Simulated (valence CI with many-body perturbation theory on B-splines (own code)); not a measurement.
Questions on Bk⁷⁵⁺

Calculated by valence CI with perturbative core correlation (CI+MBPT): four valence electrons over a frozen Dirac-Fock core [Ar], a basis of 7 s, 7 p, 8 d, 6 f, 4 g, 1 h functions for each j, with the one-electron correlation potential Σ1, the two-electron term Σ2, the three-electron term Σ3, Breit, model QED; selected CI, second order for the rest, scaled by the run's own slope (own B-spline code, finite nucleus).

The last digits are not significant, and no measured levels were compared; by estimate large intervals hold to a few tenths of a per cent, small ones and those within an open d or f shell to about a per cent. Excitations out of the core, of the other parity, are not computed and may begin above about 349 eV (a cautious bound); beyond it only levels of the ground parity were kept, without lifetimes. Only levels of the ground parity were solved; by the run's estimate the other parity begins above the list, which can be wrong where configurations are misplaced.

Levels are named by their leading jj configuration (3d3/2^4 stands for four electrons in 3d with j = 3/2), which in mixed levels can hold well under half, so a name can repeat and another be missing.

Rates and lifetimes use the calculated energies. Strong lines usually hold to 10 to 20 %, long lifetimes can be off by a factor of two.

(1) What is the ground level?

(2) How well does LS coupling describe the low levels?

(3) What is the ionisation energy?

Answers

(1) (3d3/2^4) J=0, composition 62 % 3d4 3P + 22 % 3d4 5D + 17 % 3d4 1S.

(2) Among the lowest 19 levels the leading LS term, summed over configurations, holds 50 % on average. For single configurations the figures are 50 % in LS and 100 % in jj coupling. Terms mix most in the J = 2 level at 19.834 Ry, where the leading one holds 22 %.

(3) 9880.8 eV; NIST lists 9880 ± 100 eV (theoretical).

Time and hardware: the calculation behind this took 20 s on one thread of Intel Xeon at 2.3 GHz. The host was shared, so the time is rough.
